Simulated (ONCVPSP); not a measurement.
## magnesium (Mg) ONCV: all-electron and pseudo phase curves

* Element: magnesium
* Generator: ONCVPSP 4.0.1
* Type: optimised norm-conserving Vanderbilt (ONCV)
* Functional: PBE
* Relativity: scalar-relativistic
* Frozen core: [He]
* Valence charge: 10
* Reference configuration: 2s2 2p6 3s2
* Partial waves: 2s+3s: rc 1.00 bohr, ncon 4, nbas 7, qcut 10.5 1/bohr, 2 projectors; 2p: rc 1.15 bohr, ncon 4, nbas 8, qcut 13.8 1/bohr, 3 projectors, debl 3.2 Ha; d scattering state at 0.29 Ha: rc 1.15 bohr, ncon 4, nbas 7, qcut 9.3 1/bohr, 2 projectors, debl 3.9 Ha
* Local potential: polynomial inside 0.85 bohr (lpopt 5, dvloc0 -1 Ha)
* Core correction: Teter function, fcfact 2.25, rcfact 1.3

The phase is arctan(r·R′/R) of the radial function R(r), unwrapped; energies in Ha, scanned from -4 to 5 Ha. A pole is an energy at which the radial function vanishes at the test radius. The pseudo phase is shifted by a multiple of π to meet the all-electron one at the reference energy, and phase errors are pseudo minus all-electron; the curves can meet again beyond the range given. Levels narrower than the energy grid can be missing from the lists of poles.

| channel | radius (bohr) | reference energy (Ha) | poles, all-electron | poles, pseudo | unbroken range about the reference energy with phases within 0.05 rad | phase error 1 Ha above the reference energy (rad) |
| --- | --- | --- | --- | --- | --- | --- |
| s | 1.02 | -0.17 | -1.34 | -1.34 | the whole range | +0.000 |
| p | 1.17 | -1.71 | -0.98 | -0.98 | the whole range | -0.000 |
| d | 1.17 | 0.29 | none | none | the whole range | +0.000 |

Phases in the s channel:

| E (Ha) | all-electron | pseudo |
| --- | --- | --- |
| -3.98 | -0.530 | -0.530 |
| -3.50 | -0.931 | -0.931 |
| -3.02 | -1.185 | -1.185 |
| -2.54 | -1.346 | -1.346 |
| -2.06 | -1.456 | -1.456 |
| -1.58 | -1.537 | -1.537 |
| -1.10 | -1.602 | -1.602 |
| -0.62 | -1.656 | -1.656 |
| -0.14 | -1.706 | -1.706 |
| 0.34 | -1.753 | -1.753 |
| 0.82 | -1.800 | -1.800 |
| 1.30 | -1.851 | -1.851 |
| 1.78 | -1.906 | -1.906 |
| 2.26 | -1.971 | -1.971 |
| 2.74 | -2.048 | -2.049 |
| 3.22 | -2.147 | -2.147 |
| 3.70 | -2.275 | -2.275 |
| 4.18 | -2.448 | -2.449 |
| 4.66 | -2.683 | -2.684 |

The ONCVPSP run behind this took 6.1 s (wall time) on one thread (processor not recorded).
